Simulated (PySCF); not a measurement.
Compound: 1-propylimidazole, C6H10N2.
Geometry (GFN2-xTB, Å), atoms numbered from 1 in this order:
```
atom  x, y, z in Å
C1     1.9723    0.3114    0.8057
C2     1.5227   -0.7084   -0.2326
C3     0.4288   -0.1497   -1.1506
N4    -0.7917    0.1120   -0.4385
C5    -1.7270   -0.8122   -0.0658
C6    -2.6846   -0.1255    0.6227
N7    -2.3564    1.1910    0.6847
C8    -1.2242    1.2989    0.0471
H9     1.1387    0.6073    1.4387
H10    2.3712    1.2003    0.3215
H11    2.7490   -0.1104    1.4383
H12    2.3709   -1.0054   -0.8518
H13    1.1444   -1.6006    0.2705
H14    0.2192   -0.8659   -1.9517
H15    0.7686    0.7874   -1.6006
H16   -1.6381   -1.8476   -0.3243
H17   -3.5859   -0.4915    1.0717
H18   -0.6867    2.2153   -0.0968
```

The calculation used PySCF, TDDFT PBE0/def2-SVPD, vertical, gas phase, core orbitals frozen in the response.

Computed states:

```csv
state,E (eV),f
S1,6.12,0.033
S2,6.41,0.070
S3,6.45,0.0042
S4,6.79,0.013
S5,6.92,0.0046
S6,7.04,0.012
```

Each state is given a Gaussian of 0.5 eV full width at half maximum, with ε(max) = 2.175×10⁸ f / Δν̃ (Δν̃ the width in cm⁻¹). The cross-section is σ = 3.8235×10⁻²¹ ε cm², given in Mb (10⁻¹⁸ cm²). The width is an assumption, not a result. The curve ends short of the highest state used, and states not computed would add to its high-energy end.

Question: What does the envelope look like, and where are its maxima?

Answer: 
(E (eV), σ (Mb)): (5.37, 0.01), (5.40, 0.02), (5.43, 0.03), (5.46, 0.05), (5.49, 0.08), (5.52, 0.12), (5.55, 0.19), (5.58, 0.27), (5.61, 0.38), (5.64, 0.54), (5.68, 0.82), (5.71, 1.10), (5.74, 1.45), (5.77, 1.88), (5.80, 2.40), (5.83, 3.00), (5.86, 3.70), (5.89, 4.49), (5.92, 5.36), (5.95, 6.32), (5.98, 7.36), (6.01, 8.45), (6.04, 9.59), (6.07, 10.76), (6.10, 11.93), (6.13, 13.10), (6.16, 14.23), (6.19, 15.30), (6.22, 16.28), (6.25, 17.14), (6.28, 17.84), (6.31, 18.37), (6.34, 18.68), (6.37, 18.78), (6.40, 18.65), (6.44, 18.12)

Maxima: 195 nm (6.37 eV), ε about 4900, made up of S1 (18%) and S2 (75%) (ε in L mol⁻¹ cm⁻¹; maxima over ε = 5, shares over 10%).

Question: What would ε be at 6.37 eV, the highest of these maxima, with half the width (0.25 eV)?

Answer: About 7570 L mol⁻¹ cm⁻¹ against 4910, a factor of about 1.5; a lone state at its own centre would give exactly 2.

Question: On this curve, what absorbance would a 10⁻⁴ mol/L sample give at 222 nm over a 1 cm path?

Answer: 222 nm is 5.585 eV, where ε is about 75 L mol⁻¹ cm⁻¹, so A = ε c l ≈ 0.0075 (Beer–Lambert, with the gas-phase spectrum and the assumed width).

Question: Coming from long wavelengths, where does ε first pass 100 L mol⁻¹ cm⁻¹?

Answer: At about 221 nm (5.61 eV), 0.51 eV below S1.

One conformer stands for the species.

Timing: the TDDFT PBE0/def2-SVPD run behind this (18 atoms in its input) needed 1.7 min of wall time on one thread of AMD EPYC, with a peak memory of 0.98 GiB. The host was shared with other jobs.
